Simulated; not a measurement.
The zirconium ion Zr+, 39 electrons, occupied as [Kr] 4d1.75 5s1 5d0.25 (fractional occupations, a model configuration). Method: Dirac Kohn-Sham, LDA (Slater exchange, Perdew-Wang correlation), spin-unpolarised, spherical densities, finite nucleus; open shells fill j = l - 1/2 first; Fermi nuclear charge, rms radius 4.2694 fm; computed with a radial shooting solver on a logarithmic mesh with Libxc functionals.

Spin-orbit splittings of the eigenvalues, e(l+1/2) - e(l-1/2), with zeta = 2 splitting/(2l+1) and mean radii in bohr:

| shell | occ. | splitting (eV) | zeta (eV) | <r> j=l-1/2 | <r> j=l+1/2 |
|---|---|---|---|---|---|
| 2p | 6 | 85.71 | 57.14 | 0.1387 | 0.1431 |
| 3p | 6 | 13.67 | 9.111 | 0.4555 | 0.4661 |
| 3d | 10 | 2.499 | 0.9996 | 0.4507 | 0.4543 |
| 4p | 6 | 1.815 | 1.210 | 1.343 | 1.374 |
| 4d | 1.75 | 0.1484 | 0.05938 | 2.078 | 2.096 |
| 5p | 0 | 0.1815 | 0.1210 | 4.103 | 4.186 |
| 5d | 0.25 | 0.01407 | 0.005628 | 7.259 | 7.293 |

Cost: the run behind this took 0.1 s on one thread (processor not recorded).
